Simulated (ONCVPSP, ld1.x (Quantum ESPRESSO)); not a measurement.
## Hardness and transferability of assorted potentials

Generated with ld1.x 7.5 (TM, RRKJ, ultrasoft, PAW), atompaw 4.2 or ONCVPSP 4.0.1. The cutoff is in Ry: for ld1.x and atompaw files where the sum of valence levels is converged to 10 mRy in a Bessel basis, for ONCV files where the hardest occupied wave has 1 mHa per electron of residual kinetic energy. The error is the largest all-electron minus pseudo excitation energy over each file’s own four to seven test configurations (ionisations up to +4, promotions, holes and added fractions of an electron), all of which were solved. The labels leave out finer settings (local radius, basis sizes, second energies), which also bear on the numbers. Spin-polarised tests are not counted. The rows are a selection from randomly drawn settings: files with unsolved tests, undetermined cutoffs or missed reference levels are left out.

A true bound ghost makes a file unfit for plane-wave use even where its test errors are small: the radial tests pick states by their node count and pass the ghost by.

| element | potential | cutoff (Ry) | largest error (meV) | bound ghosts |
| --- | --- | --- | --- | --- |
| N | ONCV, PBE, non-relativistic, rc 0.75/2.30 (sp), local smoothed, core correction yes, reference 2s2 2p1.5, qcut 8.8/4.8, projectors 2/3 | 62 | +2090 | none |
| As | ONCV, PBE, scalar-relativistic, rc 1.75/1.65/0.65 (spd), local smoothed, core correction no, reference 3d10 4s2 4p3, qcut 4/4/28.3, projectors 2/2/2 | 528 | -21 | s, p |
| Zr | ONCV, LDA (Perdew-Zunger), scalar-relativistic, rc 1.90/1.65/2.55 (spd), local smoothed, core correction no, reference 4s2 4p6 4d2 5s2, qcut 5.9/7.4/7.1, projectors 2/2/1 | 37 | -153 | none |
| Pd | ONCV, BLYP, scalar-relativistic, rc 1.50/1.25/1.30 (spd), local smoothed, core correction no, reference 4s2 4p6 4d9, qcut 6.5/12.5/8.2, projectors 2/2/2 | 96 | +2.6 | none |
| Sb | TM semilocal, LDA (PZ), scalar-relativistic, rc 1.90/2.05/2.10 (spd), local d, core correction no, reference 5s2 5p1 | 25 | +357 | none |
| Ce | ONCV, BLYP, scalar-relativistic, rc 2.50/1.95/2.30/1.65 (spdf), local smoothed, core correction yes, reference 4f1 5s2 5p6 5d1 6s2, qcut 4.6/4/4.7/12.1, projectors 2/1/2/3 | 108 | -5.3 | none |
| Hf | ONCV, PBE, scalar-relativistic, rc 1.90/1.65/2.85 (spd), local smoothed, core correction yes, reference 5s2 5p6 5d2, qcut 6.3/8.3/4.3, projectors 2/3/2 | 52 | +160 | none |

Q: Fill in the row for Sr: ONCV, PBEsol, scalar-relativistic, rc 1.75/2.30/2.25 (spd), local smoothed, core correction yes, reference 4s2 4p6, qcut 5.9/5.6/4.3, projectors 2/2/1.

A: cutoff 27 Ry, largest error -10 meV, bound ghosts: none.

Q: Fill in the row for Cm: ONCV, PBE, scalar-relativistic, rc 2.55/2.40/4.00/1.10 (spdf), local smoothed, core correction yes, reference 5f7 6s2 6p6 6d1 7s1.5 7p0.5, qcut 3.7/5.1/4.4/9, projectors 3/3/2/1.

A: cutoff 538 Ry, largest error -30 meV, bound ghosts: none.

Q: Fill in the row for Mn: ONCV, revPBE, scalar-relativistic, rc 2.80/2.95/1.65 (spd), local d, core correction yes, reference 3d5.5 4s1.5, qcut 2.8/2.4/9.8, projectors 1/2/0.

A: cutoff 73 Ry, largest error -378 meV, bound ghosts: s.

Timing: 10 timed runs behind this took 2.4 to 9.7 s of wall time each (median 4.5 s), on one thread (processor not recorded).
